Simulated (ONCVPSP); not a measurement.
## Before and after: ONCV potential for At

* Element: astatine
* Generator: ONCVPSP 4.0.1
* Type: optimised norm-conserving Vanderbilt (ONCV)
* Functional: PBE
* Relativity: scalar-relativistic
* Frozen core: [Kr] 4d10 4f14
* Valence charge: 25
* Reference configuration: 5s2 5p6 5d10 6s2 6p3 (charge +2)
* Partial waves: 5s+6s: rc 1.05 bohr, ncon 4, nbas 8, qcut 9.2 1/bohr, 2 projectors; 5p+6p: rc 1.65 bohr, ncon 4, nbas 7, qcut 9.7 1/bohr, 2 projectors; 5d: rc 1.60 bohr, ncon 5, nbas 10, qcut 9.2 1/bohr, 2 projectors, debl 0.7 Ha
* Local potential: polynomial inside 0.95 bohr (lpopt 5, dvloc0 0 Ha)
* Core correction: Teter function, fcfact 6, rcfact 1.25

In the d channel the program set the typed energies aside and used -2.155, 0.250 Ha.

Change: s: nproj 4. In the s channel the program set the typed energies aside and used -7.559, -1.369, 0.250, 1.050 Ha. In the d channel the program set the typed energies aside and used -2.155, 0.250 Ha.

Cutoffs: the cutoffs (Ha) at which the residual kinetic energy of the hardest occupied pseudo-wave falls to 1 and 0.1 mHa per electron; they do not see the model core or the augmentation charge, which bear on the density cutoff. Errors are all-electron minus pseudo energies relative to the spin-unpolarised reference configuration.

Q: How do hardness, ghosts and transferability respond?

A: The potential gets neither clearly harder nor softer (48 Ha and 151 Ha → 48 Ha and 151 Ha); a bound ghost appears in s, which as a rule spoils a file; the errors of the 4 common tests hardly move.

| quantity | base | changed |
| --- | --- | --- |
| cutoff, loose | 48 Ha | 48 Ha |
| cutoff, tight | 151 Ha | 151 Ha |
| bound ghosts | none | s |
| GHOST(+) flags under 300 eV | s at 131.9 eV | none |
| error for 5s2 5p6 5d10 6s2 6p5, meV [ΔE -29.19 eV] | +13 | +13 |
| error for 5s2 5p6 5d10 6s2 6p4, meV [ΔE -18.70 eV] | +8.8 | +8.8 |
| error for 5s2 5p6 5d10 6s2 6p2, meV [ΔE 27.63 eV] | -15 | -15 |
| error for 5s2 5p6 5d10 6s1 6p6, meV [ΔE -16.32 eV] | +12 | +12 |
| s: phases at 1.07 bohr within 0.05 rad from the reference energy up to (Ha; the scan ends near 5) | 3.9 | to the end of the scan |
| p: phases at 1.67 bohr within 0.05 rad from the reference energy up to (Ha; the scan ends near 5) | to the end of the scan | to the end of the scan |
| d: phases at 1.62 bohr within 0.05 rad from the reference energy up to (Ha; the scan ends near 5) | to the end of the scan | to the end of the scan |
| rms error of d²Exc/dni dnj with the model core, mHa | 0.57 | 0.57 |

 A true bound ghost makes a file unfit for plane-wave use even where its test errors are small: the radial tests pick states by their node count and pass the ghost by.

Cost: of two timed runs behind this, the shorter took 3.8 s of wall time and the longer 4.7 s, on one thread (processor not recorded).
